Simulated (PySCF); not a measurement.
# How the electrostatic solvation energy scales with the dielectric constant

System: H$_{3}$GaO$_{2}$Se, singlet, geometry from GFN2-xTB (such geometries of metal compounds can be far from the true shape). Level: M062X/6-31G in PySCF. Sums are taken with unrounded values, so a last digit can differ.

IEF-PCM at a fixed geometry gives E(solvent) - E(gas) = -12.25 kcal/mol in 2-propanol (ε = 19.264). Other solvents: tetrahydrofuran (ε = 7.4257), toluene (ε = 2.3741).

Task: Estimate the other solvents by scaling with f(ε) = (ε - 1)/(2ε + 1) (Onsager, for a dipole).

Result: f = 0.4621 for 2-propanol; each estimate is -12.25 × f(ε)/0.4621.
| solvent | f(ε) | estimate (kcal/mol) | IEF-PCM run (kcal/mol) |
|---|---|---|---|
| tetrahydrofuran | 0.4054 | -10.75 | -10.65 |
| toluene | 0.2390 | -6.34 | -6.13 |
The scaling leaves out higher multipoles, the cavity's shape and the solute's polarisation. Cavity and dispersion terms are in neither column.
